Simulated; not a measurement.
Consider the formal exchange of groups at the Se–Si bond: `C[Se][SiH]([Se]C)[Se]C` + `O[SiH2]F` → `C[Se][SiH](O)F` + `C[Se][SiH2][Se]C`.

Isolated molecules relaxed with PBE0-D4/def2-TZVP; ΔE leaves out vibrations. CCSD(T)/CBS adds triple-zeta CCSD(T) − MP2 to the extrapolated MP2 energy (def2 sets, frozen cores). DFT in def2-TZVPP. B3LYP here is the variant with VWN-RPA as its local correlation; programs differ in this. For Se outer-core shells are correlated without core-valence functions, which leaves a few kJ/mol of doubt a bond. Scalar relativity is left out up to krypton. One conformer a species, not always the lowest.

| level | ΔE (kJ/mol) | difference from CCSD(T)/CBS |
| --- | --- | --- |
| PBE-D4 | 10.2 | -4.0 |
| r2SCAN-D4 | 7.2 | -7.0 |
| PBE0-D4 | 10.5 | -3.7 |
| B3LYP-D4 | 12.5 | -1.7 |
| ωB97X-V | 7.5 | -6.7 |
| ωB97M-V | 8.3 | -5.9 |
| B2PLYP | 8.0 | -6.2 |
| PBE | 3.1 | -11.1 |
| r2SCAN | 4.9 | -9.3 |
| PBE0 | 3.7 | -10.5 |
| B3LYP | 1.0 | -13.2 |
| HF/def2-TZVPP | 0.1 | -14.1 |
| MP2/def2-TZVPP | 20.6 | 6.4 |
| SCS-MP2/def2-TZVPP | 16.3 | 2.1 |
| CCSD/def2-TZVPP | 10.2 | -4.0 |
| CCSD(T)/def2-TZVPP | 13.0 | -1.2 |
| HF/def2-QZVPP | -0.2 | -14.4 |
| MP2/def2-QZVPP | 21.2 | 7.0 |
| SCS-MP2/def2-QZVPP | 16.7 | 2.5 |
| HF/CBS(def2) | -0.3 | -14.5 |
| MP2/CBS(def2) | 21.8 | 7.6 |
| CCSD/CBS(def2) | 11.4 | -2.8 |
| CCSD(T)/CBS | 14.2 | 0 |

Largest T1 diagnostic among the species: 0.011.

In def2-TZVPP, CCSD(T) changes the Hartree–Fock value by +12.8 kJ/mol (the triples alone add +2.8 kJ/mol) and MP2 changes it by +20.5 kJ/mol. The D4 term adds +11.5 kJ/mol with B3LYP and +6.8 kJ/mol with PBE0; it sums over pairs of atoms, weighted by their polarisabilities, and B3LYP, whose exchange is more repulsive, gets the larger term.

CCSD(T)/CBS has its own doubt, a few kJ/mol and more with outer-core shells, so smaller differences from it don't rank the levels.

Wall times of runs on species here (6 to 17 atoms): PBE-D4/def2-TZVPP single point (4 runs), 1.5 to 3.5 s each on 2 to 4 threads, plus one NVIDIA H100 GPU for 2 of the runs; CCSD(T)/def2-TZVPP single point (4 runs), 8 s to 3.9 min each on 2 to 4 threads, plus one NVIDIA H100 GPU for 2 of the runs. They ran on AMD EPYC 7R13 or Arm Neoverse V2 (where recorded). Some hosts and some GPUs were shared, so the times are rough. The program was a development build.
